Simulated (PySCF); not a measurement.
# Ionisation energy of Cm⁷⁷⁺ by level of theory

Cm⁷⁷⁺ [Ar] 3d1 (2D) → Cm⁷⁸⁺ [Ar] (1S), as a difference of total energies. Computed with PySCF 2.14 in an even-tempered Gaussian basis (16 s from 27 bohr⁻², ratio 2.5; 13 p from 35 bohr⁻², ratio 2.5; 7 d from 35 bohr⁻², ratio 2.5; 4 f from 120 bohr⁻², ratio 2.7; 3 g from 180 bohr⁻², ratio 2.7), with scalar relativity by spin-free X2C-1e. Correlated levels: outer shells: [Ne] frozen; virtual orbitals above 40 to 60 times the deepest correlated orbital energy dropped. The calculations carry no spin-orbit coupling.

```csv
method,ionisation energy (eV)
UHF,10067.6
LDA,10066.9
PBE,10069.7
PBE0,10069.6
r2SCAN,10070.8
B2PLYP,10069.4
PW91,10071.0
MP2 (outer shells),10067.4
SCS-MP2 (outer shells),10067.4
```

A first-order spin-orbit estimate (lowest level to lowest level, LS coupling) adds 153.5 eV.

Breit and QED terms and the two-electron picture change are absent.

First order in ζ underestimates the shift of j = l − 1/2 levels at high Z.

For comparison: 10220 ± 120 eV (theoretical estimate listed by NIST; NIST Atomic Spectra Database, ionization energies).
